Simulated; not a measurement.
FGaH2SSi. Charge 0, multiplicity 1. The bonds changed during the relaxation, so this is another structure than the one it started from.

Z-matrix (Å, degrees):
```
Si
F 1 1.623
S 1 2.088 2 107.6
H 1 1.481 2 106.2 3 121.1
H 1 1.481 2 106.2 3 -121.1
Ga 3 2.350 1 93.9 2 -0.1
```

Q: List the harmonic frequencies (cm⁻¹, unscaled) at PBE0-D4/def2-TZVP. (Best estimate.)

A: the program gave: 66, 68, 243, 333, 556, 615, 705, 817, 887, 973, 2241, 2246.

Q: Is this a minimum?

A: Yes, all 12 modes are real.

Q: Give the ideal-gas thermochemistry at 298.15 K and 1 bar (rigid rotor, harmonic oscillator; point group Cs, symmetry number 1).

A: Zero-point energy 58.3 kJ/mol; H(298) − E = 76.4 kJ/mol; entropy 342.9 J/(mol·K), of which translation 171.4, rotation 116.2, vibration 55.3; G(298) − E = -25.9 kJ/mol. Modes under 100 cm⁻¹ are hindered rotations or soft bends, so the harmonic entropy is rough.

Wall-clock times of runs on this molecule (6 atoms): PBE0-D4/def2-TZVP relaxation, 42 s; PBE0-D4/def2-TZVP vibrational analysis, 2.2 min. They ran on 2 threads of Arm Neoverse V1. The hosts were shared, so the times are rough. The program was a development build.
